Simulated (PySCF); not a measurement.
Input for PySCF:
```python
from pyscf import gto, scf, mcscf
import numpy

mol = gto.Mole()
mol.atom = '''
    B    -0.12881814    0.26924381   -0.34195572
    Br    0.36546739   -1.17714402    0.80232245
    C    -0.52472402   -0.04800095   -1.85779083
    C    -0.46741201   -1.52544905   -2.25700219
    H     0.13161285    0.51074865   -2.53491740
    H    -1.53862965    0.31713730   -2.05816304
    H    -1.14604567   -2.11866553   -1.64695049
    H     0.53725040   -1.92354103   -2.12743087
    H    -0.75071616   -1.65114769   -3.30056541
    N    -0.13155135    1.55704328    0.17144804
    C     0.21146938    1.93884421    1.52822385
    C    -0.48879920    2.72755066   -0.60477356
    H     1.05549442    2.63438521    1.51771554
    H    -0.63897852    2.43796511    2.00138625
    H     0.48230401    1.07272336    2.12532101
    H    -1.34385318    3.23330870   -0.14716690
    H     0.34951736    3.42960100   -0.63052293
    H    -0.74756934    2.45433416   -1.62229274
'''
mol.basis = 'sto-3g'
mol.verbose = 3
mol.build()

mf = scf.RHF(mol)
mf.kernel()
mc = mcscf.CASCI(mf, 3, 2)
mc.fix_spin_(ss=0.0)
mc.kernel()
occ = numpy.linalg.eigvalsh(mc.fcisolver.make_rdm1(mc.ci, mc.ncas, mc.nelecas))[::-1]
ss = mc.fcisolver.spin_square(mc.ci, mc.ncas, mc.nelecas)[0]
print('natural occupations', occ.round(4), ' <S^2>', round(ss, 4))
```

**Question.** What does this run give for the natural occupations of the active orbitals, SCF-reference HOMO energy, SCF-reference Mulliken (on the basis functions themselves) charges in atom order, number of basis functions, total energy, SCF-reference HOMO-LUMO gap?

**Answer.** 
The natural occupations of the active orbitals comes out as 2.00, 0.00, 0.00, the SCF-reference HOMO energy comes out as -7.93 eV and the SCF-reference Mulliken (on the basis functions themselves) charges in atom order is B1 0.35, Br2 -0.16, C3 -0.20, C4 -0.17, H5 0.05, H6 0.05, H7 0.06, H8 0.06, H9 0.05, N10 -0.35, C11 -0.08, C12 -0.08, H13 0.07, H14 0.07, H15 0.09, H16 0.07, H17 0.07, H18 0.08. The number of basis functions is 59, the total energy is -2778.9288 Eh and the SCF-reference HOMO-LUMO gap is 16.45 eV.
